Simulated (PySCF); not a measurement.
C4H7FSi, SMILES C=C=C(F)[SiH2]C. Heavy atoms are numbered as in [CH2:1]=[C:2]=[C:3]([F:4])[SiH2:5][CH3:6]. Hydrogens are named by the atom that carries them.

Geometry: r2SCAN-D4/def2-SVP. The structure was generated by enumeration, and PubChem lists no compound with its InChIKey, so it may never have been made. One conformer was computed; it need not be the lowest.

Level of theory: PBE/def2-TZVP (PySCF).

Atomic charges (e), one atom of each kind:

```tsv
atom	meta-Löwdin	Löwdin	IAO
C1 (CH2)	-0.26	-0.18	-0.33
C2	-0.02	-0.10	-0.01
C3	0.00	-0.38	-0.04
F4	-0.26	0.17	-0.26
Si5 (SiH2)	0.60	0.30	0.75
C6 (CH3)	-0.59	-0.46	-0.73
H on C1	0.15	0.14	0.18
H on Si5	-0.08	-0.02	-0.11
H on C6	0.14	0.13	0.16
```

Computed Mayer and Wiberg (Löwdin basis) orders of the bonds:
```tsv
bond	Mayer	Wiberg
C1–C2	1.94	2.17
C2–C3	1.72	1.99
C3–F4	1.04	1.66
C3–Si5	1.02	1.04
Si5–C6	1.02	1.25
```
